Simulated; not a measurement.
The numbers below are computed, except where a source is named.
Cf3+, 95 electrons, occupied as [Rn] 5f9.

Level of theory: scalar-relativistic Kohn-Sham, PBEsol, spin-unpolarised, spherical densities, point nucleus (a radial shooting solver on a logarithmic mesh with Libxc functionals).

Energy parts (eV):
total: -896244.63
kinetic: 1088540.45
electron-nucleus: -2298210.12
Hartree: 327621.25
exchange-correlation: -14196.21

Orbitals (lengths in bohr, moments of r in powers of bohr; <r^-3> diverges for s and p1/2):
| orbital | occ. | eigenvalue (eV) | <r^-3> | <r^2> |
|---|---|---|---|---|
| 1s | 2 | -135823.2 | - | 0.0002170 |
| 2s | 2 | -26053.31 | - | 0.003217 |
| 2p | 6 | -21093.10 | 62510 | 0.002992 |
| 3s | 2 | -6730.331 | - | 0.02064 |
| 3p | 6 | -5375.320 | 15550 | 0.02279 |
| 3d | 10 | -4322.000 | 1622 | 0.01909 |
| 4s | 2 | -1797.847 | - | 0.09400 |
| 4p | 6 | -1356.964 | 4229 | 0.1120 |
| 4d | 10 | -956.0634 | 407.1 | 0.1212 |
| 4f | 14 | -545.3757 | 93.36 | 0.1159 |
| 5s | 2 | -432.6040 | - | 0.3870 |
| 5p | 6 | -292.1343 | 1076 | 0.4986 |
| 5d | 10 | -156.2307 | 86.60 | 0.6760 |
| 5f | 9 | -32.8852 | 10.33 | 1.526 |
| 6s | 2 | -84.8918 | - | 1.844 |
| 6p | 6 | -51.4897 | 172.2 | 2.856 |
| 6d | 0 | -23.3201 | 7.518 | 6.219 |
| 7s | 0 | -23.7720 | - | 9.939 |

The highest occupied level is 5f at -32.885 eV. Summed over all electrons, <r^2> = 49.17 bohr^2, which gives a Langevin (diamagnetic) susceptibility term of -38.9 x 10^-6 cm^3/mol. The density falls to 0.001 e/bohr^3 at r = 3.37 bohr.

Cost: the calculation behind this took 0.24 s of wall time on one thread (processor not recorded).
